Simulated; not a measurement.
Frontier orbitals of C2H4Cl4Si2 (`Cl[SiH2]/C=C\[Si](Cl)(Cl)Cl`).

```tsv
atom	x (Å)	y (Å)	z (Å)
Cl1	0.736	-3.177	-0.484
Si2	-0.693	-1.714	-0.299
C3	-0.120	-0.204	-1.229
C4	0.294	0.963	-0.726
Si5	0.480	1.424	1.059
Cl6	-1.321	1.581	1.997
Cl7	1.623	0.080	2.071
Cl8	1.398	3.240	1.132
H9	-0.903	-1.432	1.136
H10	-1.936	-2.220	-0.927
H11	-0.141	-0.298	-2.316
H12	0.583	1.756	-1.416
```

Total charge 0; spin multiplicity 1. The geometry is a stationary point of PBE0-D4/def2-TZVP. It is one conformer, not always the lowest. Basis def2-TZVPP.

Orbital energies of one run (eV). Highest occupied ones, from the top: -8.70, -8.88, -9.06, -9.30, -9.58, -9.65, -9.80, -10.20, -10.31, -10.52, -10.97, -11.26, -11.91, -12.13. Empty: -2.06, -0.01, 0.15, 0.51, 1.22, 1.41.

Problem. Which functional gave them?
A. PBE0
B. CAM-B3LYP
C. r2SCAN
D. LC-ωPBE

Solution. A. HOMO energies: PBE0 -8.70, r2SCAN -7.74, LC-ωPBE -11.41, CAM-B3LYP -10.01 eV.

LC-ωPBE has ω = 0.4 bohr⁻¹.

Wall times of runs on this molecule (12 atoms): LC-wPBE/def2-TZVPP single point, 2.7 s; PBE0-D4/def2-TZVPP single point, 3.3 s; PBE0-D4/def2-TZVP relaxation, 16 s. They ran on one NVIDIA H100 GPU, with 2 threads (processor not recorded). Some GPUs were shared, and the program was a development build.
